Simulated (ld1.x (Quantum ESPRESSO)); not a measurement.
## Zr: ultrasoft pseudisation with LDA (PZ), non-relativistic reference atom.

ld1.x (Quantum ESPRESSO) 7.5 input, shortened:

```
&input
   title='Zr', zed=40., rel=0, dft='PZ', iswitch=3,
   config='[Kr] 4d2 5s2 5p0'
 /
 &inputp
   pseudotype=3, tm=.true., lloc=-1, rcloc=2.75,
   nlcc=.false.,
   which_augfun='PSQ', rmatch_augfun=2.00
 /
6
5S  1  0   2.00   0.00  1.75  2.35  0.0
5S  1  0   0.00   0.05  1.75  2.35  0.0
5P  2  1   0.00   0.00  2.85  3.40  0.0
5P  2  1   0.00   1.00  2.85  3.40  0.0
4D  3  2   2.00   0.00  1.75  2.10  0.0
4D  3  2   0.00   0.70  1.75  2.10  0.0
 &test
   configts(1)='4d2 5s2 5p0'
 /
```

(1) Does this generation succeed?

Results:

(1) No. ld1.x (Quantum ESPRESSO) 7.5 stopped with "run_pseudo: Errors in PS-KS equation": the pseudo-atom solver did not find the valence states with the expected number of nodes, which is the usual sign of a ghost state. Before that it printed "Warning: n=1, l=0 expected 0 nodes, found 1".

The run behind this lasted 0.8 s of wall time on one thread (processor not recorded).
